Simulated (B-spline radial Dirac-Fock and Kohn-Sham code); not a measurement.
Magnetic form factor of the 6d shell of U

System: neutral uranium, configuration 1s2 2s2 2p6 3s2 3p6 3d10 4s2 4p6 4d10 4f14 5s2 5p6 5d10 5f2 6s2 6p6 6d2 7s2 (not the ground configuration).

The run's input, task.json:

```json
{"items": [{
  "Z": 92,
  "q": 0,
  "cfg": [[1, 0, 2], [2, 0, 2], [2, 1, 6], [3, 0, 2], [3, 1, 6], [3, 2, 10], [4, 0, 2], [4, 1, 6], [4, 2, 10], [4, 3, 14], [5, 0, 2], [5, 1, 6], [5, 2, 10], [5, 3, 2], [6, 0, 2], [6, 1, 6], [6, 2, 2], [7, 0, 2]],
  "A": 238,
  "rrms": 5.8571,
  "do": ["scatter"],
  "s": [0.0, 0.05, 0.1, 0.15, 0.2, 0.25, 0.3, 0.35, 0.4, 0.45, 0.5, 0.6, 0.7, 0.8, 0.9, 1.0, 1.1, 1.2, 1.4, 1.6, 1.8, 2.0, 2.5, 3.0, 3.5, 4.0, 5.0, 6.0],
  "pz": [0, 0.1, 0.2, 0.3, 0.4, 0.5, 0.6, 0.8, 1.0, 1.2, 1.4, 1.6, 1.8, 2.0, 2.5, 3.0, 4.0, 5.0, 7.0, 10.0, 15.0, 20.0, 30.0, 40.0, 60.0, 100.0],
  "hv_scatter": [1000, 17479.3, 30000, 50000, 100000, 200000, 500000, 1000000]
}]}
```

Command: `python xray_run.py task.json out`

Level of theory: Dirac-Fock orbitals of the configuration average with a finite nucleus; a radial B-spline solver. ⟨j_K⟩ is the integral of the 6d radial density with the spherical Bessel function j_K(4πsr), s = sin θ/λ.

| s (Å⁻¹) | ⟨j0⟩ | ⟨j2⟩ | ⟨j4⟩ |
| --- | --- | --- | --- |
| 0 | 1.0000 | 0.0000 | 0.0000 |
| 0.05 | 0.8266 | 0.0663 | 0.0022 |
| 0.1 | 0.4720 | 0.1767 | 0.0227 |
| 0.15 | 0.1785 | 0.2214 | 0.0621 |
| 0.2 | 0.0218 | 0.1944 | 0.0967 |
| 0.25 | -0.0321 | 0.1362 | 0.1116 |
| 0.3 | -0.0336 | 0.0789 | 0.1072 |
| 0.35 | -0.0169 | 0.0360 | 0.0906 |
| 0.4 | 0.0006 | 0.0098 | 0.0691 |
| 0.45 | 0.0125 | -0.0031 | 0.0480 |
| 0.5 | 0.0180 | -0.0069 | 0.0302 |
| 0.6 | 0.0159 | -0.0019 | 0.0072 |
| 0.7 | 0.0077 | 0.0055 | -0.0012 |
| 0.8 | 0.0010 | 0.0091 | -0.0016 |
| 0.9 | -0.0021 | 0.0089 | 0.0010 |
| 1 | -0.0024 | 0.0067 | 0.0037 |
| 1.1 | -0.0011 | 0.0039 | 0.0052 |
| 1.2 | 0.0004 | 0.0016 | 0.0056 |
| 1.4 | 0.0025 | -0.0006 | 0.0041 |
| 1.6 | 0.0027 | -0.0005 | 0.0018 |

Radial moments of the shell: ⟨r²⟩ = 10.43, ⟨r⁴⟩ = 200.7, ⟨r⁶⟩ = 6695 in powers of bohr.

Values without a named source are computed, but for edge energies of neutral atoms, which are taken from tables.
